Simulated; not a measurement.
These are B3LYP-D3(BJ)/def2-SVP // PBE-D3(BJ)/def2-SVP values and carry that method's errors. Gas-phase values, no solvent. One relaxed conformer stands for a flexible species; it need not be the lowest. B3LYP has the VWN-RPA correlation part, as in Gaussian.  In the def2 sets, heavy atoms carry core potentials.

Reference species: football cage [(HSn)11(benzylSn)O14(OH)6]2+, five-coordinate site (charge +2, multiplicity 1).

| Property | Result |
|---|---|
| HOMO–LUMO gap | 3.85 eV |
| vertical electron affinity (Delta-SCF) | 6.51 eV |

Changed species: football cage [(HSn)11(methylSn)O14(OH)6]2+, five-coordinate site (Y = methyl; the reference has Y = benzyl).

Give the shifts of the HOMO–LUMO gap and vertical electron affinity (Delta-SCF).

the HOMO–LUMO gap rises by 1.64 eV, to 5.49 eV; the vertical electron affinity (Delta-SCF) rises by 0.04 eV, to 6.55 eV.
